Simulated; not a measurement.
Input (B3LYP-D3(BJ)/def2-TZVP) for AuCl in a triplet state, an excited state (the ground state is a closed-shell singlet):

Input:
```yaml
crystal:
  periodic: [false, false, false]
  atoms:
    - {symbol: Au, position_ang: [-0.81023401, -0.76853179, -0.80023511]}
    - {symbol: Cl, position_ang: [0.81432335, 0.78045246, 0.84790700]}
basis:
  gaussian:
    orbitals: def2-TZVP
hamiltonian:
  xc: b3lyp
  dispersion: d3bj
magnetization: {spin_polarized: true, initial_magnetization: 2}
relax: {f_tol: 0.002, max_steps: 150}
```

End of the output (the unrestricted solution breaks the axial symmetry, so the dipole lies slightly off the bond axis):

```
the calculation of the forces begins
reference -16216.56847885 eV, -595.9478996127 hartree; 19, 17 occupied and 58, 60 virtual orbitals, 653 factors
relax step   6: F+E_penalty+E_count = -16216.64204639 eV  Δ(F+E_penalty+E_count) = -7.358e-6 eV  max|allowed force component| = 2.664e-4 eV/Å  Δτ_max = 0.0008 Å  (87 SCF iters, accepted)
integrals: 0.02 GiB planned
653 factors; their error is unknown
mean field: 0.27 GiB planned
mean field evaluation 160: about -16216.4963 eV, gradient 1.3e-1 eV
mean field evaluation 192: about -16216.4763 eV, gradient 3.5e-2 eV
mean field -16216.56828785 eV, -595.9478925936 hartree, gradient 7.5e-7 eV, S^2 2.004237; 13 other end points of the search recorded, 0 dependent functions left out
the calculation of the forces begins
reference -16216.56847885 eV, -595.9478996127 hartree; 19, 17 occupied and 58, 60 virtual orbitals, 653 factors
Total energy: -16216.64223739 eV, -595.9506101893 hartree
Atom 0 at    -0.696806    -0.660380    -0.685160 Å, force    -0.000263    -0.000250    -0.000266 eV/Å
Atom 1 at     0.700895     0.672301     0.732832 Å, force     0.000263     0.000250     0.000266 eV/Å
Dipole moment:    -0.087051    -0.071434    -0.090528 e Å
```
